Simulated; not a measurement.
Reactions of CH4BFOSi (`O=CB[SiH2]F`).

Gas-phase electronic energies from the program, PBE0-D4/def2-TZVP geometries. CBS: MP2 limit from def2 TZ/QZ plus the TZ coupled-cluster correction, frozen cores. This one scheme is used for every species, atoms too. DFT in def2-TZVPP. B3LYP here is the variant with VWN-RPA as its local correlation; programs differ in this. Open shells (•) are unrestricted, without spin–orbit coupling. Spin–orbit coupling would lower the free atoms: a little for B, C, F, O, Si. Elements past krypton have def2 core potentials. For Te outer-core shells are correlated without core-valence functions, so the limit isn't a true one: a few kJ/mol of doubt a bond, and 10 to 20 or more in all where bonds break to atoms. Each species was taken in one conformer, which may not be the lowest. Close contacts that the SMILES don't draw, and that count in the energies: B···O 1.95 Å in `O=CB[SiH2]F`.

| reaction | PBE0-D4 (kJ/mol) | ωB97X-V (kJ/mol) | ωB97M-V (kJ/mol) | B3LYP-D4 (kJ/mol) |
| --- | --- | --- | --- | --- |
| `O=CB[SiH2]F` + `CN(C)[SiH3]` → `CN([SiH3])[SiH2]F` + `CBC=O` | -163 | -172 | -178 | -173 |
| `O=CB[SiH2]F` + BH₃ → `BB[SiH2]F` + `C=O` | -23 | -19 | -17 | -21 |
| `O=CB[SiH2]F` + H₂ → `O=CB[SiH3]` + H–F | 98 | 107 | 109 | 107 |
| `O=CB[SiH2]F` + H₂Te → `O=CB[TeH]` + `F[SiH3]` | -88 | -87 | -88 | -92 |
| `O=CB[SiH2]F` + `N[Si](O)(O)F` → `O[Si](O)(F)N[SiH2]F` + `BC=O` | -80 | -89 | -93 | -91 |
| `O=CB[SiH2]F` + `CS[SiH2]O` → `CBC=O` + `O[SiH2]S[SiH2]F` | -145 | -148 | -153 | -148 |
| `O=CB[SiH2]F` + `CC=O` → `B[SiH2]F` + `CC(=O)C=O` | 13 | 3 | 7 | 9 |
| `O=CB[SiH2]F` + `BC` → `BCB[SiH2]F` + `C=O` | -14 | -17 | -16 | -14 |
| `O=CB[SiH2]F` → B• + C• + F• + 4 H• + O• + Si• | 3371 | 3389 | 3385 | 3376 |
| `O=CB[SiH2]F` + `[SiH3]P` → `F[SiH2]P[SiH3]` + `BC=O` | -37 | -37 | -39 | -37 |

Problem. Give the CCSD(T)/CBS values in the same order. (An estimate is asked.)

Solution. The program gave: -177, -15, 104, -99, -92, -151, 6, -18, 3370, -40 kJ/mol.

Largest T1 diagnostic: 0.021, for `BC=O`.

Wall-clock times of runs on species here (2 to 13 atoms): PBE0-D4/def2-TZVPP single point (25 runs), 0.05 to 12 s each on 2 to 4 threads, plus one NVIDIA H100 GPU for one of the runs; B97M-V/def2-TZVPP single point (23 runs), 0.15 to 19 s each on 2 to 4 threads; PBE0-D4/def2-TZVP relaxation (25 runs), 0.15 s to 5.3 min each on 2 to 4 threads, plus one NVIDIA H100 GPU for one of the runs; PBE0-D4/def2-TZVP vibrational analysis (23 runs), 0.15 s to 5.1 min each on 2 to 4 threads. They ran on various AMD EPYC, Arm Neoverse and Intel Xeon processors (where recorded). Some hosts and some GPUs were shared, so the times are rough. The program was a development build.
